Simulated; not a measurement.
Intended: C4H10O2 (SMILES COCC(C)O), singlet, at a GFN2-xTB geometry, the program with HF/3-21G.

The input:
Input:
```yaml
crystal:
  periodic: [false, false, false]
  atoms:
    - {symbol: C, position_ang: [4.81786567, 1.02677885, -0.46498234]}
    - {symbol: O, position_ang: [2.61435878, -0.18893457, 0.36962132]}
    - {symbol: C, position_ang: [0.45331425, 0.45440063, -1.05773005]}
    - {symbol: C, position_ang: [-1.80467768, -0.95133262, 0.09083035]}
    - {symbol: C, position_ang: [-4.24203162, -0.35913117, -1.31985807]}
    - {symbol: O, position_ang: [-2.11617845, -0.24766879, 2.63885447]}
    - {symbol: H, position_ang: [4.63438359, 3.08787912, -0.33373361]}
    - {symbol: H, position_ang: [6.34158118, 0.39252034, 0.76145259]}
    - {symbol: H, position_ang: [5.25430645, 0.52310612, -2.42766384]}
    - {symbol: H, position_ang: [0.12340170, 2.50622025, -0.96785228]}
    - {symbol: H, position_ang: [0.70655890, -0.08926728, -3.04755316]}
    - {symbol: H, position_ang: [-1.40416912, -2.99372098, -0.01978177]}
    - {symbol: H, position_ang: [-4.61449333, 1.65912373, -1.24780995]}
    - {symbol: H, position_ang: [-4.10311435, -0.95958392, -3.27762015]}
    - {symbol: H, position_ang: [-5.80123047, -1.34025250, -0.41622369]}
    - {symbol: H, position_ang: [-0.46949129, -0.31749200, 3.41942021]}
basis:
  gaussian:
    orbitals: 3-21G.json
hamiltonian:
  xc: hf
```
The basis file holds 3-21G in the JSON format of the Basis Set Exchange.

The log (banner, timings and long lists left out):

```
Functional definition: HF
892 factors; integrals over basis functions are off by at most 4.5e-4 eV
mean field evaluation 1: about -8200.3129 eV, gradient 9.6e1 eV
mean field evaluation 2: about -8200.6895 eV, gradient 9.6e1 eV
mean field evaluation 4: about -8222.7166 eV, gradient 5.7e1 eV
mean field evaluation 8: about -8239.1498 eV, gradient 1.1e1 eV
mean field evaluation 16: about -8239.6609 eV, gradient 2.3e-1 eV
mean field evaluation 32: about -8239.6815 eV, gradient 5.6e-4 eV
mean field evaluation 64: about -8239.5947 eV, gradient 3.0e-1 eV
mean field evaluation 96: about -8239.6231 eV, gradient 1.9e-1 eV
mean field evaluation 128: about -8239.6203 eV, gradient 3.1e-1 eV
mean field evaluation 160: about -8239.5982 eV, gradient 2.1e0 eV
mean field evaluation 192: about -8239.5876 eV, gradient 8.4e-2 eV
mean field evaluation 224: about -8239.6614 eV, gradient 4.1e-2 eV
mean field evaluation 256: about -8239.0908 eV, gradient 4.2e0 eV
mean field evaluation 288: about -8235.1088 eV, gradient 7.4e0 eV
mean field evaluation 320: about -8231.9989 eV, gradient 1.9e1 eV
mean field evaluation 352: about -8232.9627 eV, gradient 7.4e0 eV
mean field evaluation 384: about -8226.6821 eV, gradient 3.8e1 eV
mean field evaluation 416: about -8214.0684 eV, gradient 3.6e1 eV
mean field evaluation 448: about -8239.6672 eV, gradient 1.2e-1 eV
mean field -8239.68153505 eV, -302.8027113564 hartree, gradient 8.9e-6 eV, S^2 0.000000; 3 other end points of the search recorded, 0 dependent functions left out
reference -8239.68153505 eV, -302.8027113564 hartree; 25, 25 occupied and 49, 49 virtual orbitals, 892 factors
Total energy: -8239.68153505 eV, -302.8027113564 hartree
```

Find the mistake and give the fix.

Coordinates in bohr were typed under position_ang. The run ends without an error, but with the wrong result: -302.80271 Eh against -305.29462 Eh for the correct input (2.49 Eh). Mend: convert them to ångström.
Input:
```diff
   atoms:
-    - {symbol: C, position_ang: [4.81786567, 1.02677885, -0.46498234]}
-    - {symbol: O, position_ang: [2.61435878, -0.18893457, 0.36962132]}
-    - {symbol: C, position_ang: [0.45331425, 0.45440063, -1.05773005]}
-    - {symbol: C, position_ang: [-1.80467768, -0.95133262, 0.09083035]}
-    - {symbol: C, position_ang: [-4.24203162, -0.35913117, -1.31985807]}
-    - {symbol: O, position_ang: [-2.11617845, -0.24766879, 2.63885447]}
-    - {symbol: H, position_ang: [4.63438359, 3.08787912, -0.33373361]}
-    - {symbol: H, position_ang: [6.34158118, 0.39252034, 0.76145259]}
-    - {symbol: H, position_ang: [5.25430645, 0.52310612, -2.42766384]}
-    - {symbol: H, position_ang: [0.12340170, 2.50622025, -0.96785228]}
-    - {symbol: H, position_ang: [0.70655890, -0.08926728, -3.04755316]}
-    - {symbol: H, position_ang: [-1.40416912, -2.99372098, -0.01978177]}
-    - {symbol: H, position_ang: [-4.61449333, 1.65912373, -1.24780995]}
-    - {symbol: H, position_ang: [-4.10311435, -0.95958392, -3.27762015]}
-    - {symbol: H, position_ang: [-5.80123047, -1.34025250, -0.41622369]}
-    - {symbol: H, position_ang: [-0.46949129, -0.31749200, 3.41942021]}
+    - {symbol: C, position_ang: [2.54950472, 0.54334797, -0.24605806]}
+    - {symbol: O, position_ang: [1.38345909, -0.09997987, 0.19559518]}
+    - {symbol: C, position_ang: [0.23988357, 0.24045846, -0.55972664]}
+    - {symbol: C, position_ang: [-0.95499430, -0.50342354, 0.04806535]}
+    - {symbol: C, position_ang: [-2.24478646, -0.19004403, -0.69843881]}
+    - {symbol: O, position_ang: [-1.11983341, -0.13106068, 1.39642165]}
+    - {symbol: H, position_ang: [2.45241018, 1.63403526, -0.17660422]}
+    - {symbol: H, position_ang: [3.35582024, 0.20771282, 0.40294336]}
+    - {symbol: H, position_ang: [2.78045923, 0.27681584, -1.28466438]}
+    - {symbol: H, position_ang: [0.06530137, 1.32623464, -0.51216537]}
+    - {symbol: H, position_ang: [0.37389487, -0.04723821, -1.61269568]}
+    - {symbol: H, position_ang: [-0.74305430, -1.58420892, -0.01046806]}
+    - {symbol: H, position_ang: [-2.44188471, 0.87797047, -0.66031259]}
+    - {symbol: H, position_ang: [-2.17127461, -0.50778994, -1.73444189]}
+    - {symbol: H, position_ang: [-3.06987896, -0.70923108, -0.22025609]}
+    - {symbol: H, position_ang: [-0.24844409, -0.16800953, 1.80947925]}
 basis:
```
